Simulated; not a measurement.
Question: Neutral tennessine, 117 electrons, occupied as [Rn] 5f14 6d10 7s2 7p5 (a chosen configuration; the ground configuration is not known). Calculated with a radial shooting solver on a logarithmic mesh with Libxc functionals: Dirac Kohn-Sham, HCTH/407, spin-unpolarised, spherical densities, finite nucleus; open shells are shared between the two j in proportion to 2j + 1; Fermi nuclear charge, rms radius 6.13 fm (estimated from 0.836 A^(1/3) + 0.57 fm).

Spin-orbit splittings of the eigenvalues, e(l+1/2) - e(l-1/2), with zeta = 2 splitting/(2l+1) and mean radii in bohr:

| shell | occ. | splitting (eV) | zeta (eV) | <r> j=l-1/2 | <r> j=l+1/2 |
|---|---|---|---|---|---|
| 2p | 6 | 14020 | 9347 | 0.02801 | 0.04237 |
| 3p | 6 | 3418 | 2279 | 0.09027 | 0.1159 |
| 3d | 10 | 548.6 | 219.5 | 0.09846 | 0.1052 |
| 4p | 6 | 989.6 | 659.7 | 0.2059 | 0.2521 |
| 4d | 10 | 151.4 | 60.58 | 0.2428 | 0.2547 |
| 4f | 14 | ? | ? | 0.2334 | 0.2389 |
| 5p | 6 | 293.4 | 195.6 | 0.4186 | 0.5067 |
| 5d | 10 | 40.12 | 16.05 | 0.5299 | 0.5547 |
| 5f | 14 | 9.223 | 2.635 | 0.6182 | 0.6325 |
| 6p | 6 | 68.88 | 45.92 | 0.8653 | 1.078 |
| 6d | 10 | 6.341 | 2.537 | 1.302 | 1.388 |
| 7p | 5 | 7.919 | 5.279 | 2.188 | 3.152 |

Estimate the 4f splitting.

Answer: 45.27 eV (zeta = 12.93 eV).

Timing: the run behind this needed 0.28 s of wall time on one thread of Intel Xeon Platinum 8488C. The host was shared, so the time is rough.
